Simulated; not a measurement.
Cartesian coordinates in Å:
```
C -0.9656 1.3261 -0.2179
Sb -0.5089 -0.6953 -0.7665
C 1.5544 -0.5275 -0.2096
O -1.0517 -1.4250 0.9929
H -0.4135 2.0209 -0.8540
H -0.6732 1.4688 0.8233
H -2.0337 1.5148 -0.3260
H 2.0530 -1.4913 -0.3122
H 2.0560 0.2041 -0.8462
H 1.5992 -0.2022 0.8306
H -1.6161 -2.1935 0.8856
```

Total charge 0; spin multiplicity 1. Sb takes the def2 core potential.

Q: List the PBE/def2-TZVPP orbital energies in eV. (Estimate.)

A: Computed: Occupied: -509.68, -268.65, -268.65, -149.39, -102.35, -102.25, -102.15, -32.78, -32.67, -32.59, -32.54, -32.49, -23.85, -17.45, -16.66, -13.10, -10.72, -10.01, -9.68, -9.65, -9.55, -8.01, -7.73, -6.33, -5.65. Lowest empty: -1.31, -0.46, 0.50, 0.77, 1.67, 1.92, 2.16, 2.21.
